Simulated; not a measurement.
Charge is removed step by step from the 7s down level of Hs+, starting from [Rn] 5f14 6d5 7s(up 1, down 1). Calculated with a radial shooting solver on a logarithmic mesh with Libxc functionals: scalar-relativistic Kohn-Sham, LDA (Slater exchange, Perdew-Wang correlation), spin-polarised, spherical densities, finite nucleus; open shells are filled with parallel spins first (spin-orbit coupling, left out, can overturn this in heavy ions); Fermi nuclear charge, rms radius 5.97 fm (estimated from 0.836 A^(1/3) + 0.57 fm).

\begin{tabular}{lrrr}
removed (e) & E - E(0) (eV) & eigenvalue (eV) & E minus straight line (eV) \\ \hline
0 & 0.000 & -14.706 & 0.000 \\
0.125 & 1.894 & -15.623 & -0.404 \\
0.25 & 3.904 & -16.545 & -0.692 \\
0.375 & 6.028 & -17.470 & -0.866 \\
0.5 & 8.269 & -18.397 & -0.923 \\
0.625 & 10.625 & -19.325 & -0.865 \\
0.75 & 13.097 & -20.251 & -0.691 \\
0.875 & 15.685 & -21.168 & -0.402 \\
1 & 18.384 & -22.026 & 0.000 \\
\end{tabular}

Removing the whole electron costs 18.384 eV by Delta-SCF, against 14.706 eV from minus the eigenvalue at the starting occupation. Slater's transition state (half an electron removed) gives 18.397 eV. Integrating minus the eigenvalue over the occupation (Janak's theorem) gives 18.394 eV. In this scalar-relativistic scheme the density is built from large components alone, so the theorem holds only approximately. The mean slope of the eigenvalue, de/dn, is 7.32 eV per electron. Ionisation energy of Hs+ in the NIST Atomic Spectra Database: 18.2 eV (semi-empirical).

Time and hardware: 9 timed runs behind this took 0.25 to 0.26 s of wall time each (median 0.26 s), on one thread (processor not recorded).
